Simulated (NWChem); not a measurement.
|  | SMILES | formula | geometry optimised at |
|---|---|---|---|
| A | ClC(Cl)Br | CHBrCl2 | B3LYP/6-31G* (spherical d) |
| B | FC(Cl)Cl | CHCl2F | B3LYP/6-31G* (spherical d) |
| C | C[SiH2]C | C2H8Si | PBE0/def2-SVP |
| D | [GeH2]([CH3])[CH3] | C2H8Ge | PBE0/def2-SVP |

Q: Rank by static isotropic polarisability, lowest first, as NWChem gives it at PBE0/def2-SVPD.

A: B (43.9 bohr³), C (54.7 bohr³), D (58.5 bohr³), A (64.5 bohr³)
